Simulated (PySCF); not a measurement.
(MeGaNMe)3 ring, C6H18Ga3N3.
Bonds: Ga1–C2, Ga1–N3, Ga1–N11, N3–C4, N3–Ga5, Ga5–C6, Ga5–N7, N7–C8, N7–Ga9, Ga9–C10, Ga9–N11, N11–C12. Hydrogens: H13, H14, H15 on C2; H16, H17, H18 on C4; H19, H20, H21 on C6; H22, H23, H24 on C8; H25, H26, H27 on C10; H28, H29, H30 on C12.

Computed by this run: PBE0-D3(BJ)/def2-SVP geometry optimisation, gas phase (PySCF 2.14.0); density fitting, grid level 1; the optimiser is geomeTRIC in internal coordinates, started from a GFN2-xTB structure with every atom displaced at random (about 0.03 Å).

Geometry at step 0:
```
atom  x, y, z in Å
Ga1     0.1170    0.8232    1.7098
C2      0.0796    1.8195    3.5081
N3      0.5212   -0.8862    1.4656
C4      1.2261   -1.5774    2.6524
Ga5     0.5276   -1.8397   -0.1567
C6      1.2521   -3.7023   -0.3413
N7     -0.2050   -0.9109   -1.5590
C8     -0.2989   -1.5966   -2.8589
Ga9    -0.6698    0.9292   -1.4736
C10    -1.2585    1.9030   -3.1850
N11    -0.5440    1.7386    0.1617
C12    -0.8557    3.1765    0.2264
H13    -0.3223    1.1753    4.2630
H14     1.0523    2.1803    3.7886
H15    -0.5812    2.6648    3.5085
H16     0.4348   -2.3146    3.0493
H17     1.3115   -0.8444    3.4786
H18     2.0543   -2.0531    2.4442
H19     0.5190   -4.3751   -0.8187
H20     2.0969   -3.6996   -0.9252
H21     1.4474   -4.1408    0.6127
H22     0.3993   -2.4997   -2.9246
H23    -0.1242   -0.9030   -3.7509
H24    -1.3636   -2.0257   -3.0009
H25    -1.7940    1.2152   -3.8411
H26    -1.8875    2.8198   -2.9510
H27    -0.3987    2.2032   -3.7378
H28    -1.9322    3.3426    0.3568
H29    -0.3640    3.6354    1.0337
H30    -0.5830    3.7415   -0.7481
```

**Question.** What forces act on the atoms?

**Answer.** 
```json
{"atom": "Ga1", "Fx (eV/Å)": "-1.134", "Fy (eV/Å)": "2.533", "Fz (eV/Å)": "-0.041"}
{"atom": "C2", "Fx (eV/Å)": "0.017", "Fy (eV/Å)": "-0.772", "Fz (eV/Å)": "-1.682"}
{"atom": "N3", "Fx (eV/Å)": "1.997", "Fy (eV/Å)": "-2.377", "Fz (eV/Å)": "0.647"}
{"atom": "C4", "Fx (eV/Å)": "-8.280", "Fy (eV/Å)": "2.884", "Fz (eV/Å)": "0.847"}
{"atom": "Ga5", "Fx (eV/Å)": "-0.016", "Fy (eV/Å)": "0.011", "Fz (eV/Å)": "0.409"}
{"atom": "C6", "Fx (eV/Å)": "-3.125", "Fy (eV/Å)": "0.698", "Fz (eV/Å)": "0.786"}
{"atom": "N7", "Fx (eV/Å)": "0.060", "Fy (eV/Å)": "0.505", "Fz (eV/Å)": "-0.677"}
{"atom": "C8", "Fx (eV/Å)": "-0.921", "Fy (eV/Å)": "-0.438", "Fz (eV/Å)": "-0.228"}
{"atom": "Ga9", "Fx (eV/Å)": "-0.127", "Fy (eV/Å)": "-0.471", "Fz (eV/Å)": "-0.898"}
{"atom": "C10", "Fx (eV/Å)": "-0.977", "Fy (eV/Å)": "0.051", "Fz (eV/Å)": "1.771"}
{"atom": "N11", "Fx (eV/Å)": "0.451", "Fy (eV/Å)": "0.078", "Fz (eV/Å)": "0.677"}
{"atom": "C12", "Fx (eV/Å)": "-0.491", "Fy (eV/Å)": "-0.925", "Fz (eV/Å)": "-2.598"}
{"atom": "H13", "Fx (eV/Å)": "-0.095", "Fy (eV/Å)": "-0.861", "Fz (eV/Å)": "0.814"}
{"atom": "H14", "Fx (eV/Å)": "0.875", "Fy (eV/Å)": "0.129", "Fz (eV/Å)": "0.326"}
{"atom": "H15", "Fx (eV/Å)": "-0.598", "Fy (eV/Å)": "0.846", "Fz (eV/Å)": "-0.417"}
{"atom": "H16", "Fx (eV/Å)": "1.309", "Fy (eV/Å)": "0.507", "Fz (eV/Å)": "-0.278"}
{"atom": "H17", "Fx (eV/Å)": "0.505", "Fy (eV/Å)": "-0.220", "Fz (eV/Å)": "-0.199"}
{"atom": "H18", "Fx (eV/Å)": "5.086", "Fy (eV/Å)": "-2.610", "Fz (eV/Å)": "-1.366"}
{"atom": "H19", "Fx (eV/Å)": "-0.055", "Fy (eV/Å)": "0.235", "Fz (eV/Å)": "-0.102"}
{"atom": "H20", "Fx (eV/Å)": "2.587", "Fy (eV/Å)": "0.005", "Fz (eV/Å)": "-1.645"}
{"atom": "H21", "Fx (eV/Å)": "0.424", "Fy (eV/Å)": "-0.322", "Fz (eV/Å)": "1.084"}
{"atom": "H22", "Fx (eV/Å)": "-0.590", "Fy (eV/Å)": "1.054", "Fz (eV/Å)": "-0.084"}
{"atom": "H23", "Fx (eV/Å)": "0.021", "Fy (eV/Å)": "-0.791", "Fz (eV/Å)": "0.919"}
{"atom": "H24", "Fx (eV/Å)": "1.268", "Fy (eV/Å)": "0.448", "Fz (eV/Å)": "-0.022"}
{"atom": "H25", "Fx (eV/Å)": "-0.407", "Fy (eV/Å)": "-0.155", "Fz (eV/Å)": "-0.043"}
{"atom": "H26", "Fx (eV/Å)": "0.585", "Fy (eV/Å)": "-0.995", "Fz (eV/Å)": "-0.265"}
{"atom": "H27", "Fx (eV/Å)": "1.157", "Fy (eV/Å)": "0.539", "Fz (eV/Å)": "-0.558"}
{"atom": "H28", "Fx (eV/Å)": "-0.308", "Fy (eV/Å)": "0.133", "Fz (eV/Å)": "0.100"}
{"atom": "H29", "Fx (eV/Å)": "0.962", "Fy (eV/Å)": "0.998", "Fz (eV/Å)": "1.399"}
{"atom": "H30", "Fx (eV/Å)": "-0.181", "Fy (eV/Å)": "-0.717", "Fz (eV/Å)": "1.326"}
```

The largest, 8.81 eV/Å, acts on C4; the rms over all components is 1.458 eV/Å. The forces sum to zero within rounding, as they must for an isolated molecule in no field.

**Question.** Give the force on C4 in Eh/bohr and in nN.

**Answer.** 8.808 eV/Å ÷ 51.422 = 0.17129 Eh/bohr, and 8.808 eV/Å × 1.602 = 14.11 nN.

**Question.** How far is this geometry from the end of the optimisation?

**Answer.** 1.324 eV above it, and 0.148 Å rms away after alignment. The bonds farthest from their final lengths, with half the difference of the two atoms' forces along the bond (positive lengthens):

```
   bond  now (Å)  final (Å)  force along bond (eV/Å)
 C4–H18    0.977      1.105                    +7.23
 Ga1–C2    2.056      1.966                    -1.53
Ga9–C10    2.055      1.966                    -0.87
  N3–C4    1.544      1.455                    -3.45
 C6–H20    1.027      1.102                    +3.04
Ga1–N11    1.916      1.843                    -1.15
```

The angle farthest from its final value is N3–C4–H16, 103.8° against 112.9°.

Of the 6 listed bonds off by 0.010 Å or more, this force points towards the final length in 6.

What follows is the cost of the whole optimisation. Hardware: 2 threads, Intel Xeon Platinum 8175M at 2.50 GHz (x86_64), no GPU, on a shared host. Cost: 12 min wall, 25 min CPU, 3.6 GiB resident at most.
